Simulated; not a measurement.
Basis-set series for `[CH3][In-]([CH3])([NH3+])[F]`. Charge 0, multiplicity 1. In takes the def2 core potential. The geometry is a stationary point of PBE0-D4/def2-TZVP. It is one conformer, not always the lowest.

```csv
functional,basis,functions,energy (Eh),HOMO (eV),LUMO (eV)
PBE0-D4,def2-TZVPP,300,-426.26590,-7.10,-0.08
PBE0-D4,def2-QZVPP,580,-426.28177,-7.12,-0.38
ωB97M-V,def2-TZVPP,300,-426.36457,-9.28,1.12
ωB97M-V,def2-QZVPP,580,-426.37999,-9.30,0.64
```

Q: Give the rows for def2-SVP. (Best estimate.)

A: Computed: 
| functional | basis | functions | energy (Eh) | HOMO (eV) | LUMO (eV) |
| --- | --- | --- | --- | --- | --- |
| PBE0-D4 | def2-SVP | 127 | -425.97028 | -6.97 | 0.51 |
| ωB97M-V | def2-SVP | 127 | -426.05675 | -9.15 | 2.03 |

Positive LUMOs are unbound and depend on the basis.

Wall-clock times of runs on this molecule (14 atoms): PBE0-D4/def2-SVP single point, 1.4 s; PBE0-D4/def2-TZVP vibrational analysis, 4.5 min. They ran on 4 threads of Arm Neoverse V2. The hosts were shared with other jobs. The program was a development build.
